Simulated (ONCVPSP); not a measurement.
Lu: excitation energies, all-electron against ONCV

```
Element                 : lutetium
Generator               : ONCVPSP 4.0.1
Type                    : optimised norm-conserving Vanderbilt (ONCV)
Functional              : PBE
Relativity              : scalar-relativistic
Frozen core             : [Kr] 4d10 5s2
Valence charge          : 23
Reference configuration : 4f14 5p6 5d1 6s2
Partial waves           : 6s: rc 2.35 bohr, ncon 3, nbas 6, qcut 2.7 1/bohr, 1 projector; 5p: rc 1.65 bohr, ncon 4, nbas 9, qcut 8.9 1/bohr, 3 projectors, debl 0.8 Ha; 5d: rc 2.60 bohr, ncon 4, nbas 9, qcut 6.4 1/bohr, 1 projector; 4f: rc 1.20 bohr, ncon 4, nbas 9, qcut 12.2 1/bohr, 1 projector
Local potential         : polynomial inside 0.90 bohr (lpopt 5, dvloc0 4 Ha)
Core correction         : none
```

In the p channel the program set the typed energies aside and used -1.164, 0.250, 1.050 Ha.

Energies are relative to the spin-unpolarised reference configuration 4f14 5p6 5d1 6s2; without spin polarisation the order of configurations can differ from experiment. Not all tests gave a result: 1 of 4 tests not solved or not reliable.

| valence configuration | charge | ΔE all-electron (eV) | error AE − PS (meV) |
| --- | --- | --- | --- |
| 4f14 5p6 5d1 6s1 | +1 | 7.366 | -3.3 |
| 4f14 5p6 5d1 6s0 | +2 | 20.645 | -7.2 |
| 4f14 5p6 5d0 6s2 | +1 | 5.257 | +1.9 |

Note: ghosts flagged at negative energy: s at -407.2 eV, s at -49.1 eV; GHOST(+) flagged for p at 287.3 eV. A true bound ghost makes a file unfit for plane-wave use.

Cost: the ONCVPSP run behind this took 6 s of wall time on one thread (processor not recorded).
